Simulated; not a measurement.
Two isomers of C8H16: A = `CCC1CCCCC1`, B = `C[C@@H]1CCC[C@@H](C)C1`.

Gas-phase electronic energies from the program, PBE0-D4/def2-TZVP geometries. CCSD(T)/CBS adds triple-zeta CCSD(T) − MP2 to the extrapolated MP2 energy (def2 sets, frozen cores). DFT in def2-TZVPP. Each species was taken in one conformer, which may not be the lowest.

Question: Which isomer does CCSD(T)/CBS put lower? Give the gap. (Estimate.)

Answer: the program gave: B, by 0.8 kcal/mol.

Question: Give E(B) − E(A) in kcal/mol with PBE0-D4, HF/def2-TZVPP, CCSD/def2-TZVPP, ωB97M-V, PBE-D4, CCSD(T)/def2-TZVPP, MP2/def2-TZVPP. (Estimate.)

Answer: Computed: PBE0-D4 -0.5, HF/def2-TZVPP 0.6, CCSD/def2-TZVPP -0.7, ωB97M-V -0.8, PBE-D4 -0.5, CCSD(T)/def2-TZVPP -0.9, MP2/def2-TZVPP -1.3. The order is the other way round with HF/def2-TZVPP.

Largest T1 diagnostic: 0.009.

The D4 term adds −1.0 kcal/mol with B3LYP and −0.6 kcal/mol with PBE0; it sums over pairs of atoms, weighted by their polarisabilities, and B3LYP, whose exchange is more repulsive, gets the larger term. In def2-TZVPP, CCSD(T) changes the Hartree–Fock value by −1.6 kcal/mol (the triples alone add −0.2 kcal/mol) and MP2 changes it by −1.9 kcal/mol.

B3LYP here is the variant with VWN-RPA as its local correlation; programs differ in this.

Wall-clock times of runs on species here (24 atoms): B97M-V/def2-TZVPP single point, 11 s on one NVIDIA H100 GPU, with 4 threads; CCSD(T)/def2-TZVPP single point (2 runs), 26 to 37 s each on one NVIDIA H100 GPU, with 4 to 5 threads. The processor was AMD EPYC 7R13. The hosts and some GPUs were shared, and the program was a development build.
